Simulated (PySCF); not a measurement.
## Polarisability and C₆ of At⁺ (astatine, charge +1)

[Xe] 4f14 5d10 6s2 6p4, high-spin 3P determinant. All numbers are calculated (PySCF 2.14, the spin-free X2C one-electron Hamiltonian (Gaussian nucleus), in aug-cc-pwCVTZ-DK3 (11s10p8d5f1g, 125 functions)). Coupled (time-dependent) response in atomic units; α is the mean over directions.

```tsv
method	mean α (bohr³)	α xx, yy, zz	C₆ (like pair)	S(−4)
UHF	23.57	22.71, 25.27, 22.71	236.1	95.85
```

S(−4) is the Cauchy moment in α(ω) = α(0) + S(−4) ω² + …

Spin-orbit coupling is absent.

α(iu) at UHF:

| u (hartree) | α(iu) (bohr³) |
| --- | --- |
| 0 | 23.57 |
| 0.0500 | 23.33 |
| 0.100 | 22.65 |
| 0.200 | 20.37 |
| 0.300 | 17.58 |
| 0.500 | 12.61 |
| 0.750 | 8.560 |
| 1.00 | 6.194 |
| 1.50 | 3.788 |
| 2.00 | 2.635 |
| 3.00 | 1.537 |
| 5.00 | 0.7218 |

A single London oscillator, α(iu) = α/(1 + u²/ω²), gives C₆ = (3/4) ω α². Matching the computed C₆ needs ω = 4 × 236.1 / (3 × 23.57²) = 0.567 hartree.

For an ion, C₆ is the dispersion term alone; charge-induced terms of lower order in 1/R come first.

The components differ because the open shell of this determinant is not spherical; for a pure term their mean is the scalar polarisability.

Spin-orbit coupling is strong in this species (close to jj coupling), so the high-spin LS determinant is a model state, not a physical level.
